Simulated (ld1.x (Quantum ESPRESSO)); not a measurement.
## Varying the TM potential for At (Z = 85)

Base potential:

ld1.x (Quantum ESPRESSO) 7.5 input, shortened:

```
&input
   title='At', zed=85., rel=2, dft='PBE', iswitch=3,
   config='[Xe] 4f14 5d10 6s2 6p3 6d-2', rel_dist='average'
 /
 &inputp
   pseudotype=2, tm=.true., lloc=0,
   nlcc=.false.
 /
3
6P  2  1   3.00   0.00  1.90  1.90  0.0
6D  3  2  -2.00   0.40  1.70  1.70  0.0
6S  1  0   2.00   0.00  1.65  1.65  0.0
 &test
   configts(1)='6s2 6p3'
 /
```

Open shells are filled in proportion to 2j + 1 (rel_dist='average').

Cutoffs, loose and tight: the cutoffs (Ry, on a coarse ladder) from which the occupation-weighted sum of valence levels, in a spherical-Bessel basis at the reference potential, stays within 10 and 1 mRy of its value at 400 Ry. They do not see the model core or the augmentation charge, which bear on the density cutoff. Test errors are all-electron minus pseudo excitation energies from the reference, over the configurations 6s2 6p5; 6s2 6p4; 6s2 6p2; 6s2 6p1; 6s2 6p4.5; 6s1 6p5; 6s2 6p5.3. A dash means not determined; rows that change the core or the reference have their own tests.

A true bound ghost makes a file unfit for plane-wave use even where its test errors are small: the radial tests pick states by their node count and pass the ghost by.

| change | outcome | cutoff, loose | cutoff, tight | bound ghosts | largest test error (meV) |
| --- | --- | --- | --- | --- | --- |
| base | generated | 35 Ry | 70 Ry | d3/2, d5/2 | +25 |
| reference 6s2 6p5 | generated | 35 Ry | 70 Ry | d3/2, d5/2 | -56 |
| wave 6s (bound): rc 1.65 bohr becomes 6s (bound): rc 2.36 bohr | generated | 30 Ry | 55 Ry | d3/2, d5/2 | +48 |
| core correction a·sin(br)/r model core inside 1.48 bohr | generated | 35 Ry | 70 Ry | d3/2, d5/2 | -115 |
| wave 6d channel at 0.4 Ry: rc 1.70 bohr becomes 6d channel at 1.47 Ry: rc 1.70 bohr | generated | 35 Ry | 70 Ry | d3/2, d5/2 | +25 |
| wave 6p (bound): rc 1.90 bohr becomes 6p (bound): rc 2.00 bohr | generated | 35 Ry | 60 Ry | d3/2, d5/2 | +29 |
| all radii scaled by about 1.26 (s 2.08, p 2.40, d 2.14 bohr) | generated | 30 Ry | 50 Ry | none | +29 |
| core [Xe] 4f14, valence charge 17; reference 5d10 6s2 6p5; waves now 6s (bound): rc 1.40 bohr; 6p (bound): rc 1.80 bohr; 5d (bound): rc 1.85 bohr; 5f channel at 0.15 Ry: rc 1.65 bohr; local potential all-electron potential smoothed inside 1.10 bohr (lloc = -1) | generated | 80 Ry | 180 Ry | s, p1/2, p3/2 | -48 |
| wave 6d channel at 0.4 Ry: rc 1.70 bohr becomes 6d channel at 0.4 Ry: rc 1.36 bohr | generated | 35 Ry | 70 Ry | d3/2, d5/2 | +25 |

Cost: 9 timed runs behind this took 3.1 to 5.5 s of wall time each (median 3.4 s), on one thread (processor not recorded).
